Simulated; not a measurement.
The numbers below are computed, except where a source is named.
Q: These are the eigenvalues of the occupied orbitals of an atom or ion with whole-number occupations (eV). Code: a radial shooting solver on a logarithmic mesh with Libxc functionals. Model: scalar-relativistic Kohn-Sham, PBE, spin-unpolarised, spherical densities, point nucleus.

1s: -209206.7
2s: -43230.31
2p: -31412.87
3s: -11660.83
3p: -8530.121
3d: -6814.723
4s: -3385.964
4p: -2378.360
4d: -1726.615
4f: -1135.481
5s: -911.9834
5p: -575.6050
5d: -335.7015
6s: -185.6049
5f: -117.9576
6p: -91.9247
6d: -27.5286
7s: -24.0447
7p: -7.8943
7d: -0.6792

Which element is it, and in what charge state? The configuration may be excited.

A: Z = 115, moscovium, charge 0: Mc in [Rn] 5f14 6d10 7s1 7p3 7d1. The list shows which subshells hold electrons but not how many an open one holds; the 1s level, -7688.2 hartree, gives Z - s = 124.0 by -(Z - s)^2/2, which with screening and relativity narrows Z to a few neighbours, and the depths of the outer levels then fix element, charge and occupations together.

Run time: the run behind this took 0.28 s on one thread (processor not recorded).
